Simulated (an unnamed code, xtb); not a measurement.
Species: C5H8, net charge 0, singlet state. 
Coordinates optimised at B3LYP-D3(BJ)/def2-TZVP (unnamed code):
```
C
C 1 1.3390
H 2 1.0858 1 117.29
H 1 1.0862 2 117.83 3 0.00
C 1 1.4510 4 115.37 2 180.00
C 5 1.3352 1 123.78 4 0.00
H 6 1.0816 5 121.69 1 -180.00
H 6 1.0840 7 116.95 5 -180.00
H 5 1.0844 6 118.57 7 0.00
C 2 1.4949 3 115.19 1 180.00
H 10 1.0884 2 113.08 3 180.00
H 10 1.0941 11 107.94 9 122.64
H 10 1.0941 11 107.94 12 114.72
```

Harmonic wavenumbers from GFN2-xTB (xtb, at its own minimum), cm⁻¹: 81, 110, 225, 328, 385, 601, 623, 798, 881, 917, 935, 990, 1011, 1039, 1054, 1166, 1271, 1287, 1361, 1401, 1424, 1472, 1484, 1664, 1687, 2989, 3006, 3038, 3052, 3064, 3075, 3098, 3127.

Give the harmonic wavenumbers at B3LYP-D3(BJ)/def2-TZVP (unnamed code, finite differences of forces, unscaled).

116, 141, 223, 360, 393, 621, 644, 805, 896, 936, 967, 992, 1038, 1063, 1067, 1195, 1291, 1329, 1400, 1420, 1475, 1481, 1492, 1660, 1711, 3021, 3057, 3115, 3131, 3139, 3150, 3162, 3226 cm⁻¹. Zero-point energy 71.1 kcal/mol.

From these and the geometry, give the ideal-gas thermochemistry at 298.15 K and 1 atm (rigid rotor, harmonic oscillator).

Point group Cs, rotational symmetry number 1. Rotational constants 15.99, 2.656, 2.31 GHz. S(trans) 38.57, S(rot) 25.60, S(vib) 11.86, S(elec, spin only) 0.00, S 76.0 cal/(mol K). H(298) - H(0) 4.42 kcal/mol; G - E(el) 52.8 kcal/mol.
